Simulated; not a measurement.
Reactions of C2H7NSSi, SMILES `C=C(N)S[SiH3]`.

Gas-phase electronic energies from the program, PBE0-D4/def2-TZVP geometries. CBS: MP2 limit from def2 TZ/QZ plus the TZ coupled-cluster correction, frozen cores. This one scheme is used for every species, atoms too. Functionals use def2-TZVPP. No spin–orbit coupling; open shells (•) take unrestricted orbitals. Spin–orbit coupling would lower the free atoms: a little for C, S, Si. Each species was taken in one conformer, which may not be the lowest.

| reaction | r2SCAN-D4 (kcal/mol) |
| --- | --- |
| `C=C(N)S[SiH3]` + `OBS` → `C=C(N)SBO` + `[SiH3]S` | -3.2 |
| `C=C(N)S[SiH3]` → `C=NCS[SiH3]` | 11.6 |
| `C=C(N)S[SiH3]` + `O[Si](F)(Cl)O[SiH3]` → `F[Si](Cl)(O[SiH3])O[SiH3]` + `C=C(N)S` | -10.0 |
| `C=C(N)S[SiH3]` + HCl → `C=C(Cl)S[SiH3]` + NH₃ | 6.4 |
| `C=C(N)S[SiH3]` → 2 C• + 7 H• + N• + S• + Si• | 1024.0 |
| `C=C(N)S[SiH3]` + `CSCF` → `FCSC[SiH3]` + `C=C(N)S` | 16.7 |
| `C=C(N)S[SiH3]` → `C[SiH2]NC=S` | -23.2 |
| `C=C(N)S[SiH3]` → `C[SiH]1NCS1` | -28.9 |
| `C=C(N)S[SiH3]` → `SC[SiH]1CN1` | 14.7 |
| `C=C(N)S[SiH3]` + `OBCO` → `OCBO[SiH3]` + `C=C(N)S` | -1.9 |

(1) Give the CCSD(T)/CBS values in the same order. (Best estimate.)

Largest T1 diagnostic: 0.016, for `C[SiH2]NC=S`.

Results:

(1) The program gave: -3.4, 9.5, -10.8, 5.0, 1021.2, 16.3, -22.4, -30.6, 14.3, -3.1 kcal/mol.

Wall times of runs on species here: CCSD(T)/def2-TZVPP single point (18 runs), 0.25 s to 5.2 min each. They ran on 2 to 4 threads of various AMD EPYC, Arm Neoverse and Intel Xeon processors (where recorded), plus one NVIDIA H100 GPU for 2 of the runs. Some shared hosts and GPUs; development build.
